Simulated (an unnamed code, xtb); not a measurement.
C5H4ClN: which of two isomers lies lower

Structure X: `C=C(Cl)C(=C)C#N`, a singlet. Structure Y: `C=C/C=C(/Cl)C#N`, a singlet. Both are isolated molecules in the gas phase, relaxed with r2SCAN-D4/def2-SVP; the shapes shown needn't be the lowest conformers.

X (Å):

```csv
atom,x (Å),y (Å),z (Å)
C,-0.4519,0.5069,-3.3557
C,-0.2482,0.2019,-2.0641
C,-0.6360,-1.0768,-1.4352
C,-0.4379,-1.3987,-0.1372
C,-1.2713,-2.0262,-2.3067
Cl,0.5234,1.3564,-1.0091
N,-1.7853,-2.7879,-3.0226
H,-0.1423,1.4707,-3.7624
H,-0.9353,-0.2171,-4.0162
H,0.0431,-0.6901,0.5395
H,-0.7559,-2.3691,0.2485
```

Y (Å):

```yaml
atoms:
  - { symbol: C, position_ang: [-0.0768, 0.7926, -0.3507] }
  - { symbol: C, position_ang: [0.2717, -0.4944, -0.1494] }
  - { symbol: C, position_ang: [0.4383, -1.4365, -1.2287] }
  - { symbol: C, position_ang: [0.7888, -2.7399, -1.0594] }
  - { symbol: C, position_ang: [1.0338, -3.3330, 0.2104] }
  - { symbol: Cl, position_ang: [0.9716, -3.8165, -2.4119] }
  - { symbol: N, position_ang: [1.2335, -3.8152, 1.2539] }
  - { symbol: H, position_ang: [-0.2509, 1.1836, -1.3586] }
  - { symbol: H, position_ang: [-0.1960, 1.4858, 0.4856] }
  - { symbol: H, position_ang: [0.4404, -0.8628, 0.8699] }
  - { symbol: H, position_ang: [0.2739, -1.0898, -2.2543] }
```

Runs give these differences E(Y) − E(X): GFN2-xTB −0.043 eV; HF/STO-3G +0.017 eV (at GFN2-xTB geometries); r2SCAN-D4/def2-SVP//GFN2-xTB +0.006 eV.

Q: Estimate which is lower in electronic energy at CCSD(T)/def2-SVP + ΔMP2/def2-TZVPP, and by roughly how much.

A: The CCSD(T)/def2-SVP + ΔMP2/def2-TZVPP calculation puts structure X lower, by 0.095 eV.

How the difference moves with the method:

| level | geometry | E(Y) − E(X) (eV) | departure from the last row (eV) | job, with rough time for the two |
| --- | --- | --- | --- | --- |
| GFN2-xTB | GFN2-xTB | −0.043 | −0.137 | optimisation |
| HF/STO-3G | GFN2-xTB | +0.017 | −0.078 | single point, 0.78 s |
| r2SCAN-D4/def2-SVP//GFN2-xTB | GFN2-xTB | +0.006 | −0.089 | single point, 4.6 s |
| r2SCAN-D4/def2-SVP | r2SCAN-D4/def2-SVP | +0.008 | −0.087 | optimisation, 41 s |
| HF/def2-SVP | r2SCAN-D4/def2-SVP | +0.074 | −0.021 | part of the CCSD(T) run |
| MP2/def2-SVP | r2SCAN-D4/def2-SVP | +0.063 | −0.032 | part of the CCSD(T) run |
| CCSD(T)/def2-SVP | r2SCAN-D4/def2-SVP | +0.069 | −0.025 | single point |
| CCSD(T)/def2-SVP + ΔMP2/def2-TZVPP | r2SCAN-D4/def2-SVP | +0.095 |  | single point, 65 s |

As drawn, both hold the same kinds of bond in the same numbers.

GFN2-xTB puts the two in the other order. HF/STO-3G, r2SCAN-D4/def2-SVP//GFN2-xTB, r2SCAN-D4/def2-SVP find them nearly level. The largest departure from CCSD(T)/def2-SVP + ΔMP2/def2-TZVPP is that of GFN2-xTB, 0.137 eV. The last row adds to CCSD(T) the change of the MP2 difference between the two basis sets, here +0.025 eV.

With thermal terms from frequencies at re-optimised GFN2-xTB minima (ideal gas, soft modes damped towards free rotors, one conformer each, 298.15 K, 1 atm): on the last row, ΔE + ΔZPE = +0.103, ΔH = +0.106, ΔG = +0.088 eV.

The correlated steps freeze 11 core orbitals. Codes used: unnamed code, xtb 6.7.1; the last row on 2 threads of Intel(R) Xeon(R) Processor @ 2.70GHz on a shared host.
